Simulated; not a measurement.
Cost and difference from CCSD(T) for AlH2F (multiplicity 1, 80 basis functions): one start relaxed (with any descent from a saddle) and its vibrations computed at each level with the program in def2-TZVP; correlated levels with the program's default frozen cores. Costs are ratios of processor time on one shared machine, given to one figure, and levels within a factor of 2 count as equal; they include the program's searches for a lower electronic state, finite-difference vibrations and, for the cheapest levels, a share of start-up time. The cheapest run took about 8 core-seconds; the ratios of the correlated levels grow steeply with the size of the molecule.

End geometry at CCSD(T) (restricted):

```xyz
4

Al    -0.0538     0.0000     0.0000
H     -0.7723     0.0000     1.3970
H     -0.7723     0.0000    -1.3970
F      1.5984     0.0000     0.0000
```
Charge 0, spin multiplicity 1.

```
level      relative cost  geometry steps  largest bond-length difference (Å)  mean absolute wavenumber difference, modes matched by rank (cm⁻¹)
---------  -------------  --------------  ----------------------------------  -----------------------------------------------------------------
HF                     1               6                               0.023                                                                 44
CAM-B3LYP              2               7                               0.005                                                                  3
MP2                    2               7                               0.004                                                                 15
CCSD(T)               20               7                  zero by definition                                                 zero by definition
```

CCSD(T) costs about 20 times the cheapest level here. Below it, the mean wavenumber difference runs from 3 cm⁻¹ (CAM-B3LYP) to 44 cm⁻¹ (HF).

CCSD(T) is a level with limits of its own, so these are differences from it and not errors.
